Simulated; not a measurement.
Reactions of CH3ClSSn (`C[S][Sn][Cl]`).

Program: an electronic-structure code. Geometries: PBE0-D4/def2-TZVP. ΔE: electronic, gas phase. CBS: MP2 limit from def2 TZ/QZ plus the TZ coupled-cluster correction, frozen cores. This one scheme is used for every species. def2 core potentials past Kr. For Br, In, Sn outer-core shells are correlated without core-valence functions, which leaves a few kJ/mol of doubt a bond. Scalar relativity is left out up to krypton. Each species was taken in one conformer, which may not be the lowest.

| reaction | MP2/CBS(def2) (kcal/mol) | CCSD(T)/CBS(def2) (kcal/mol) |
| --- | --- | --- |
| `C[S][Sn][Cl]` + CH₃OH → `C[O][Sn][Cl]` + CH₃SH | 6.3 | 5.7 |
| `C[S][Sn][Cl]` + `[OH][In]([Cl])[O][SiH3]` → `C[S][Sn][O][SiH3]` + `[OH][In]([Cl])[Cl]` | -4.2 | -4.4 |
| `C[S][Sn][Cl]` + `CCC` → `C[CH](C)[Sn][Cl]` + CH₃SH | 33.6 | 33.1 |
| `C[S][Sn][Cl]` + `C=C(O)O` → `C=C(O)OC` + `[SH][Sn][Cl]` | 7.7 | 6.4 |
| `C[S][Sn][Cl]` + `CSC(C)C` → `C[CH](C)[Sn][Cl]` + `CSSC` | 27.8 | 27.4 |
| `C[S][Sn][Cl]` + `NBBr` → `CNBBr` + `[SH][Sn][Cl]` | 5.3 | 4.2 |

Largest T1 diagnostic: 0.017, for `C[O][Sn][Cl]`.

Wall times of runs on species here: PBE0-D4/def2-TZVP vibrational analysis (13 runs), 7.5 s to 9.3 min each. They ran on 2 to 8 threads of various Arm Neoverse and Intel Xeon processors (where recorded). Some shared hosts; development build.
